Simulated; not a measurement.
Results of a calculation; reference values are marked as such.
The curium ion Cm66+, 30 electrons, occupied as [Ar] 3d10 4d2 (not the ground configuration).

Level of theory: non-relativistic Kohn-Sham, Tao-Mo meta-GGA, spin-polarised, spherical densities, point nucleus; open shells are filled with parallel spins first (spin-orbit coupling, left out, can overturn this in heavy ions); meta-GGA in the generalised Kohn-Sham scheme; relativity is left out, which matters for an element this heavy (a radial shooting solver on a logarithmic mesh with Libxc functionals).

Energy parts (hartree):
total: -24522.5187
kinetic: 24520.8791
electron-nucleus: -52500.7149
Hartree: 3757.5006
exchange-correlation: -300.1835

Orbitals (lengths in bohr, moments of r in powers of bohr; r(max) is where P^2 peaks):
orbital  occ.  eigenvalue (hartree)   r(max)      <r^2>
1s up       1             -4188.844  0.01045  0.0003309
1s down     1             -4188.842  0.01045  0.0003309
2s up       1             -856.3566  0.05642   0.005040
2s down     1             -856.2084  0.05642   0.005040
2p up       3             -834.8886  0.04365   0.003696
2p down     3             -834.7767  0.04365   0.003696
3s up       1             -322.0615   0.1503    0.02881
3s down     1             -321.9993   0.1502    0.02877
3p up       3             -312.0117   0.1405    0.02612
3p down     3             -311.9309   0.1405    0.02608
3d up       5             -293.9085   0.1090    0.01952
3d down     5             -293.7644   0.1091    0.01950
4d up       2             -154.3987   0.2780    0.09002
4d down     0             -153.5194   0.2773    0.08975

The highest occupied level is 4d up at -4201.4 eV. Summed over all electrons, <r^2> = 0.6222 bohr^2, which gives a Langevin (diamagnetic) susceptibility term of -0.493 x 10^-6 cm^3/mol. Virial ratio -V/T = 2.00007. Spin moment in Bohr magnetons: 2. The spin density at the nucleus is -17.039 e/bohr^3 (1s -0.571, 2s -6.657, 3s -9.811). The electron density at the nucleus is 6.357e+05 e/bohr^3.

The calculation behind this took 0.12 s of wall time on one thread (processor not recorded).
